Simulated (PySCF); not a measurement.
AlMe2(tfac), C7H10AlF3O2.
Structure used (PBE0-D3(BJ)/def2-SVP), in Å, numbered top down from 1:
```xyz
23
C7H10AlF3O2 angstrom
Al     1.2449    0.0149    0.8712
C      0.9681   -0.0269    2.8045
H     -0.0911    0.1062    3.0811
H      1.5427    0.7593    3.3224
H      1.2948   -0.9911    3.2306
C      2.9965    0.0398    0.0079
H      2.9289   -0.0731   -1.0870
H      3.6434   -0.7731    0.3792
H      3.5318    0.9844    0.2048
O      0.1659    1.3467    0.1106
C     -0.8741    1.2404   -0.6078
C     -1.5095    2.5206   -1.0403
C     -1.4206   -0.0001   -0.9943
C     -0.8353   -1.2022   -0.6093
C     -1.5050   -2.5022   -1.0799
F     -1.5273   -2.5533   -2.4130
F     -2.7677   -2.5455   -0.6515
F     -0.8695   -3.5652   -0.6272
O      0.1990   -1.3522    0.0971
H     -0.7826    3.0921   -1.6385
H     -1.7326    3.1266   -0.1490
H     -2.4245    2.3660   -1.6238
H     -2.3190   -0.0226   -1.6095
```

Computed with PySCF, PBE0-D3(BJ)/def2-SVP geometry optimisation, gas phase.

Take the most abundant isotopes and a rigid rotor. The values belong to one conformer.

Give the principal moments of inertia and the rotational constants in cm⁻¹.

Ia = 556.92, Ib = 1035.73, Ic = 1303.92 u·Å²; 505379 MHz·u·Å²/I gives 907.5, 487.9 and 387.6 MHz, that is A = 0.03027, B = 0.01628, C = 0.01293 cm⁻¹.

What kind of rotor is it?

An asymmetric top: κ = (2 × 487.9 − 907.5 − 387.6)/(907.5 − 387.6) = -0.61.

Is it planar, by Δ = Ic − Ia − Ib?

Not planar: Δ = Ic − Ia − Ib = -288.72 u·Å². For a rigid frame Δ = −2 Σ m c², so Σ m c² = 144.36 u·Å² lies off the ab plane: 28.65 from hydrogen and 115.72 from heavier atoms. The atom farthest from that plane is 2.58 Å away.

List the rotational levels J(Ka,Kc) to J = 2 (K).

Above 0(0,0), as E/k:
J = 1: 1(0,1) 0.042, 1(1,1) 0.062, 1(1,0) 0.067
J = 2: 2(0,2) 0.125, 2(1,2) 0.141, 2(1,1) 0.156, 2(2,1) 0.216, 2(2,0) 0.217
Those of J = 1 are B + C, A + C and A + B.

Which types of transition are allowed, and where do some lines up to J = 3 fall?

The dipole components are |μa| = 0.03 D, |μb| = 3.74 D, |μc| = 0.00 D. The squared components, which scale the intensities, stand as 0.00 : 1.00 : 0.00 (a : b : c). Some of the stronger lines:

```tsv
type	branch	J(Ka,Kc)	MHz	lower level (cm⁻¹)
b	Q	1(1,0) ← 1(0,1)	520	0.029
b	Q	2(1,1) ← 2(0,2)	636	0.087
b	Q	3(1,2) ← 3(0,3)	837	0.173
b	Q	3(2,1) ← 3(1,2)	1196	0.201
b	R	1(1,1) ← 0(0,0)	1295	0.000
b	R	2(0,2) ← 1(1,1)	1316	0.043
b	R	3(1,2) ← 2(2,1)	1508	0.150
b	Q	2(2,1) ← 2(1,2)	1560	0.098
b	Q	3(2,2) ← 3(1,3)	1719	0.181
b	R	2(1,2) ← 1(0,1)	2070	0.029
b	R	3(0,3) ← 2(1,2)	2230	0.098
b	Q	3(3,0) ← 3(2,1)	2282	0.240
b	Q	3(3,1) ← 3(2,2)	2358	0.238
b	R	2(2,1) ← 1(1,0)	3110	0.047
b	R	3(2,2) ← 2(1,1)	3885	0.108
```

No PBE0-D3(BJ)/def2-SVP frequencies stand behind this structure, so it isn't proved a minimum. Constants of a rigid frame at the computed geometry: no zero-point averaging, no centrifugal distortion. A rigid rotor knows nothing of internal rotation, which can split or shift real lines. Quadrupole hyperfine structure (27Al) is left out.

Run on Intel Xeon Platinum 8488C, 2 threads (shared host). This is the geometry optimisation.
